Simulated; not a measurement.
Values are calculated unless marked as measured or tabulated.
Species: Bi. Configuration: [Hg] 6p1 6d2 (not the ground configuration).

Code: a radial shooting solver on a logarithmic mesh with Libxc functionals. Model: Dirac Kohn-Sham, PBEsol, spin-unpolarised, spherical densities, point nucleus; open shells are shared between the two j in proportion to 2j + 1.

Energy parts (hartree):
| part | energy |
|---|---|
| total | -21575.1997 |
| kinetic | 25237.9254 |
| electron-nucleus | -54696.1224 |
| Hartree | 8275.5431 |
| exchange-correlation | -392.5459 |

Orbitals (lengths in bohr, moments of r in powers of bohr):
orbital      occ.  eigenvalue (hartree)      <r>      <r^2>       <r^4>   <1/r>  small-component weight
1s1/2           2             -3325.785  0.01579  0.0003461   3.328e-07   103.4                1.01e-01
2s1/2           2             -597.2368  0.06577   0.005187  0.00004745   25.61                2.33e-02
2p1/2           2             -573.7894  0.05389   0.003644  0.00002791   25.54                2.33e-02
2p3/2           4             -488.5689  0.06294   0.004824  0.00004567   20.24                2.05e-02
3s1/2           2             -144.3413   0.1710    0.03360    0.001711   9.382                7.84e-03
3p1/2           2             -133.7592   0.1616    0.03050    0.001479   9.288                7.78e-03
3p3/2           4             -114.6796   0.1780    0.03682    0.002123   7.901                6.94e-03
3d3/2           4             -97.36090   0.1545    0.02803    0.001386   7.802                6.83e-03
3d5/2           6             -93.31583   0.1595    0.02973    0.001543   7.496                6.61e-03
4s1/2           2             -33.32135   0.3770     0.1606     0.03717   3.990                2.72e-03
4p1/2           2             -28.72406   0.3778     0.1626     0.03907   3.879                2.62e-03
4p3/2           4             -24.01840   0.4126     0.1935     0.05515   3.398                2.29e-03
4d3/2           4             -16.54810   0.4162     0.2001     0.06293   3.204                2.09e-03
4d5/2           6             -15.67001   0.4273     0.2106     0.06966   3.096                2.01e-03
4f5/2           6              -5.97215   0.4381     0.2292      0.1014   2.766                1.65e-03
4f7/2           8              -5.77034   0.4442     0.2356      0.1072   2.725                1.62e-03
5s1/2           2              -6.04999   0.8314     0.7745      0.8602   1.671                7.47e-04
5p1/2           2              -4.45530   0.8851     0.8828       1.148   1.549                6.59e-04
5p3/2           4              -3.54609   0.9748      1.071       1.701   1.372                5.55e-04
5d3/2           4              -1.32442    1.204      1.674       4.650   1.093                3.66e-04
5d5/2           6              -1.21311    1.246      1.794       5.375   1.052                3.43e-04
6s1/2           2              -0.75909    2.089      4.907       36.20  0.6182                1.28e-04
6p1/2    0.333333              -0.41902    2.507      7.149       81.29  0.5104                8.71e-05
6p3/2    0.666667              -0.32623    2.830      9.132       133.8  0.4477                6.82e-05
6d3/2         0.8              -0.04439    5.911      41.15        3050  0.2127                1.39e-05
6d5/2         1.2              -0.04162    6.111      43.88        3444  0.2050                1.29e-05
7s1/2           0              -0.10373    5.813      37.92        2140  0.2144                1.67e-05

The highest occupied level is 6d5/2 at -1.133 eV. The configuration is held as typed, so some empty levels lie below it. The density falls to 0.001 e/bohr^3 at r = 5.41 bohr.

The run behind this took 0.28 s of wall time on one thread (processor not recorded).
